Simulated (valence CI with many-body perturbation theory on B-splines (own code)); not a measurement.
**Energy levels of Ac84+**

Computed by valence CI with perturbative core correlation (CI+MBPT): three valence electrons over a frozen Dirac-Fock core [He], a basis of 11 s, 11 p, 10 d, 8 f, 5 g, 2 h functions for each j, with the one-electron correlation potential Σ1 (screened to all orders), the two-electron term Σ2, the three-electron term Σ3, Breit, model QED; selected single and double excitations, second order for the rest, scaled by the run's own slope (own B-spline code, finite nucleus).

No measured spectrum was set against this ion. As an estimate, large intervals hold to a few tenths of a per cent, small ones and those within an open d or f shell to about a per cent.

Levels 46 to 90 of 216, with energies above the lowest level, (2s^2 2p1/2) J=1/2. "Leading %" is the weight of the configuration and term that name the level; weights of strongly mixed levels are sums over their largest components and can fall short, so below about 35 % the name and the second component can differ from the true leading terms, or belong to a minority configuration. In the jj column 3d3/2^4 stands for four electrons in 3d with j = 3/2. Lifetimes count E1, E2, E3, M1 and M2 decay at the calculated energies, and are blank where another channel may lead or the interval is too uncertain; long ones can be off by a factor of two.

```csv
No.,Configuration,Term,J,E (Ry),Leading %,Leading jj,Lifetime
46,2s.2p.3s,2P°,1/2,1504.4,90,2s 2p3/2 3s (100 %),983 as
47,2s.2p.3p,2D,5/2,1504.9,44,2s 2p3/2 3p1/2 (100 %),898 as
48,2s.2p.3p,4P,3/2,1504.9,45,2s 2p3/2 3p1/2 (100 %),2.31 fs
49,2s.2p.3s,2P°,3/2,1505.2,82,2s 2p3/2 3s (100 %),1.91 fs
50,2s.2p.3p,2P,1/2,1513.3,46,2s 2p3/2 3p1/2 (99 %),842 as
51,2s.2p.3p,2D,3/2,1513.4,60,2s 2p3/2 3p1/2 (99 %),1.28 fs
52,2p2.3s,4P,3/2,1524.3,88,2p1/2 2p3/2 3s (100 %),2.25 fs
53,2p2.3s,2P,1/2,1525.3,66,2p1/2 2p3/2 3s (99 %),1.11 fs
54,2p2.3s,2D,5/2,1525.6,66,2p1/2 2p3/2 3s (100 %),2.04 fs
55,2p2.3s,2D,3/2,1526.4,64,2p1/2 2p3/2 3s (100 %),1.17 fs
56,2p2.3p,4P°,1/2,1530.8,49,2p1/2 2p3/2 3p1/2 (100 %),540 as
57,2p2.3p,4D°,3/2,1531.2,54,2p1/2 2p3/2 3p1/2 (100 %),539 as
58,2p2.3p,2F°,5/2,1532.0,51,2p1/2 2p3/2 3p1/2 (100 %),540 as
59,2p2.3p,2P°,3/2,1537.0,44,2p1/2 2p3/2 3p1/2 (99 %),566 as
60,2s.2p.3p,4D,7/2,1578.3,100,2s 2p3/2 3p3/2 (100 %),49.5 fs
61,2s.2p.3p,2P,3/2,1579.4,55,2s 2p3/2 3p3/2 (100 %),1.33 fs
62,2s.2p.3p,4P,5/2,1581.2,53,2s 2p3/2 3p3/2 (100 %),1.45 fs
63,2s.2p.3p,2S,1/2,1581.7,47,2s 2p3/2 3p3/2 (100 %),801 as
64,2s.2p.3d,4D°,5/2,1584.9,43,2s 2p3/2 3d3/2 (100 %),260 as
65,2s.2p.3d,4D°,3/2,1585.5,43,2s 2p3/2 3d3/2 (100 %),238 as
66,2s.2p.3d,2F°,7/2,1585.6,46,2s 2p3/2 3d3/2 (99 %),277 as
67,2s.2p.3d,4P°,1/2,1586.1,81,2s 2p3/2 3d3/2 (100 %),265 as
68,2s.2p.3p,2D,5/2,1587.6,71,2s 2p3/2 3p3/2 (100 %),1.58 fs
69,2s.2p.3p,2P,3/2,1589.4,57,2s 2p3/2 3p3/2 (100 %),1.74 fs
70,2s.2p.3p,2S,1/2,1589.8,59,2s 2p3/2 3p3/2 (100 %),8.94 fs
71,2s.2p.3d,2D°,3/2,1593.6,62,2s 2p3/2 3d3/2 (98 %),245 as
72,2s.2p.3d,2F°,5/2,1593.8,68,2s 2p3/2 3d3/2 (100 %),269 as
73,2s.2p.3d,2P°,1/2,1594.8,72,2s 2p3/2 3d3/2 (99 %),233 as
74,2s.2p.3d,4F°,9/2,1602.0,100,2s 2p3/2 3d5/2 (100 %),926 fs
75,2s.2p.3d,2D°,5/2,1604.2,40,2s 2p3/2 3d5/2 (96 %),331 as
76,2s.2p.3d,4D°,7/2,1604.6,51,2s 2p3/2 3d5/2 (94 %),230 as
77,2s.2p.3d,2D°,3/2,1605.2,33,2s 2p3/2 3d5/2 (81 %),385 as
78,2s.2p.3d,2P°,1/2,1606.4,32,2p1/2 2p3/2 3p3/2 (62 %),522 as
79,2p2.3p,4D°,5/2,1606.6,49,2p1/2 2p3/2 3p3/2 (97 %),1.05 fs
80,2p2.3p,2F°,7/2,1607.7,60,2p1/2 2p3/2 3p3/2 (90 %),759 as
81,2p2.3p,2D°,3/2,1607.8,43,2p1/2 2p3/2 3p3/2 (83 %),741 as
82,2s.2p.3d,2P°,1/2,1607.9,49,2s 2p3/2 3d5/2 (60 %),379 as
83,2p2.3p,4S°,3/2,1609.9,35,2p1/2 2p3/2 3p3/2 (99 %),1.03 fs
84,2p2.3p,2D°,5/2,1610.5,63,2p1/2 2p3/2 3p3/2 (93 %),928 as
85,2s.2p.3d,2F°,7/2,1611.9,71,2s 2p3/2 3d5/2 (96 %),994 as
86,2p2.3d,4F,5/2,1612.1,51,2p1/2 2p3/2 3d3/2 (100 %),1.94 fs
87,2p2.3d,4F,3/2,1612.1,43,2p1/2 2p3/2 3d3/2 (100 %),755 as
88,2p2.3d,4D,1/2,1612.8,78,2p1/2 2p3/2 3d3/2 (100 %),1.26 fs
89,2p2.3p,2P°,1/2,1613.0,86,2p1/2 2p3/2 3p3/2 (98 %),1.07 fs
90,2p2.3d,2G,7/2,1613.2,57,2p1/2 2p3/2 3d3/2 (100 %),4.47 fs
```

The run behind this took 33 s on one thread of AMD EPYC 9R45 (Zen 5). The host was shared, so the time is rough.
